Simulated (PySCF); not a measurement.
Constitutional and geometric isomers with formula C3H8Si. Gas-phase values, no solvent. One relaxed conformer stands for each flexible species; it need not be the lowest. Strings in code marks are SMILES.

All values below come from PBE-D3(BJ)/def2-TZVP // PBE0-D3(BJ)/def2-TZVP in PySCF. All candidates: neutral, multiplicity 1. Delta-SCF ions had no search for a lower state. Excitations are Tamm–Dancoff values on a coarser integration grid. The basis has no diffuse functions, so Rydberg states are missing or too high.

| Property | Result |
|---|---|
| dipole moment | 0.80 D |
| vertical ionisation energy (Delta-SCF) | 8.65 eV |
| S1 excitation (TDA) | 5.94 eV |

Question: Say which member has these values.
A) `C/C=[SiH]\C`
B) `C[C@@H]1C[SiH2]1`
C) `C/C=C\[SiH3]`
D) `C[SiH]1CC1`

Answer: D, `C[SiH]1CC1`. The others give `C/C=[SiH]\C`: 1.19 D, 7.79 eV, 4.97 eV; `C/C=C\[SiH3]`: 1.28 D, 9.42 eV, 6.35 eV; `C[C@@H]1C[SiH2]1`: 0.35 D, 8.64 eV, 5.91 eV
